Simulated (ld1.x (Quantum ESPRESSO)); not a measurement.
# Building the PAW potential for protactinium (Pa) (PBE, scalar-relativistic).

| Item | Value |
| --- | --- |
| Element | protactinium |
| Generator | ld1.x (Quantum ESPRESSO) 7.5 |
| Type | PAW |
| Functional | PBE |
| Relativity | scalar-relativistic |
| Frozen core | [Xe] 4f14 |
| Valence charge | 23 |
| Reference configuration | 5d10 5f2 6s2 6p6 6d1 7s1.75 7p0.25 |
| Partial waves | 6s (bound): rcut 2.15, rcutus 2.85 bohr; 7s (bound): rcut 2.15, rcutus 2.85 bohr; 6p (bound): rcut 2.40, rcutus 2.85 bohr; 7p (bound): rcut 2.40, rcutus 2.85 bohr; 5d (bound): rcut 1.20, rcutus 1.25 bohr; 6d (bound): rcut 1.20, rcutus 1.25 bohr; 5f (bound): rcut 1.00, rcutus 1.15 bohr; 5f channel at 2.15 Ry: rcut 1.00, rcutus 1.15 bohr |
| Local potential | all-electron potential smoothed inside 1.75 bohr (lloc = -2) |
| Core correction | Bessel-smoothed model core inside 0.80 bohr |
| Augmentation charge | PSQ, inside the norm-conserving radii |

* Cutoffs needed: 110 Ry and 180 Ry (the cutoffs (Ry, on a coarse ladder) from which the occupation-weighted sum of valence levels, in a spherical-Bessel basis at the reference potential, stays within 10 and 1 mRy of its value at 400 Ry)
* Ghost test: no extra level below or beside the all-electron valence levels (s, p, d, f tested) (spherical-Bessel basis up to 400 Ry, 20 bohr box)
* Configuration tests: 1 of 7 tests not solved or not reliable; not counted: 5d10 5f1 6s2 6p6 6d0 7s0 7p0 (solver errors, printed error -3024 eV)
* Lowest eigenvalue of the overlap operator: 0.04 (p channel)
* Density cutoff estimated by the generator: 564 Ry

The run behind this took 4.1 s of wall time on one thread (processor not recorded).
